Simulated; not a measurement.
The structure below was handed to an optimiser as a first guess. C3H4Cl, drawn as C/[C]=C\Cl.

```xyz
8

C      0.0084     0.3699    -0.7434
C      1.3020     0.1342    -0.4985
Cl     1.8595    -0.6503     0.9766
C     -1.0915    -0.0043     0.2010
H      2.0388     0.4364    -1.2344
H     -0.9551     0.5176     1.1716
H     -2.0646     0.2993    -0.2366
H     -1.0975    -1.1027     0.3637
```
Charge 0, spin multiplicity 2.

The numbers are results of PBE0-D3(BJ)/def2-TZVP, unrestricted as run, not measurements.

After 9 energy evaluations the energy has fallen by 7.03 kcal/mol and the intended bonds are there. The end point (Cs): first-order saddle, 105i cm⁻¹. The lowest imaginary mode moves mainly H7, H6, H8. The symmetry of the start probably held the run here.
Followed downhill from there, the structure relaxes by a further 0.62 kcal/mol and now the bonds are those of the previous point (now against before: another conformation, C–C–C–H torsions 0/120/180° against 60/180°). The end point (Cs): minimum.

Final geometry:
```xyz
8

C      0.0572     0.0436    -0.5893
C      1.3515     0.0828    -0.5063
Cl     2.1958    -0.0023     1.0347
C     -1.1656    -0.0577     0.1883
H      2.0302     0.1699    -1.3443
H     -0.9261    -0.1292     1.2577
H     -1.8038     0.8175     0.0406
H     -1.7411    -0.9441    -0.0911
```

A different isomer, the 2-chloroallyl radical ([CH2]C(=C)Cl, C2v), ends 19.3 kcal/mol lower at this level. At the final geometry above <S²> = 0.76. Bonds are judged by distance (1.2 times the sum of covalent radii, 1.32 for bridging hydrogen, 1.5 where pieces are held stiffly; atoms across a flat four-ring of two O, N, S or halogen bridges, and doubly bridged s-block atoms, are not joined).
